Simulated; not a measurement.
`C/C(S)=[CH]/[GaH2]` and `C/C(S)=C/N` differ in one atom or group.

PBE0-D4/def2-TZVP geometries, multiplicity 1. Each molecule was computed in one conformer, which needn't be the lowest. `C/C(S)=[CH]/[GaH2]` holds a close contact that its SMILES doesn't draw: Ga···S 2.63 Å.

Scalar relativity is left out up to krypton.

| property | `C/C(S)=[CH]/[GaH2]` |
| --- | --- |
| HOMO energy (PBE/def2-TZVPP) / eV | -6.27 |
| HOMO–LUMO gap (B3LYP/def2-TZVPP) / eV | 6.44 |
| HOMO energy (ωB97M-V/def2-TZVPP) / eV | -9.55 |
| LUMO energy (ωB97M-V/def2-TZVPP) / eV | 1.27 |
| HOMO–LUMO gap (PBE0/def2-TZVPP) / eV | 6.88 |
| HOMO energy (B3LYP/def2-TZVPP) / eV | -7.18 |

**Question.** Give the same properties after the change, and the shifts. (An estimate is asked.)

**Answer.** Computed: 
```
                             property  `C/C(S)=C/N`  shift
    HOMO energy (PBE/def2-TZVPP) / eV         -4.82   1.45
HOMO–LUMO gap (B3LYP/def2-TZVPP) / eV          5.80  -0.64
HOMO energy (ωB97M-V/def2-TZVPP) / eV         -8.07   1.48
LUMO energy (ωB97M-V/def2-TZVPP) / eV          2.22   0.95
 HOMO–LUMO gap (PBE0/def2-TZVPP) / eV          6.25  -0.63
  HOMO energy (B3LYP/def2-TZVPP) / eV         -5.73   1.45
```

With PBE0 the HOMO rises by 1.46 eV and the LUMO rises by 0.83 eV, so the gap narrows by about 0.63 eV. PBE moves the HOMO by 1.45 eV and ωB97M-V by 1.48 eV.

Positive LUMOs are unbound, so they and the gaps depend on the basis.

B3LYP here is the variant with VWN-RPA as its local correlation; programs differ in this.

Wall-clock times of runs on species here (12 atoms): PBE0-D4/def2-TZVPP single point (2 runs), 3 to 4.6 s each; B97M-V/def2-TZVPP single point, 14 s; wB97M-V/def2-TZVPP single point (2 runs), 11 to 17 s each; PBE0-D4/def2-TZVP relaxation (2 runs), 30 to 50 s each; PBE0-D4/def2-TZVP vibrational analysis, 4.2 min. They ran on 4 threads of Arm Neoverse V1 or Arm Neoverse V2. The hosts were shared with other jobs. The program was a development build.
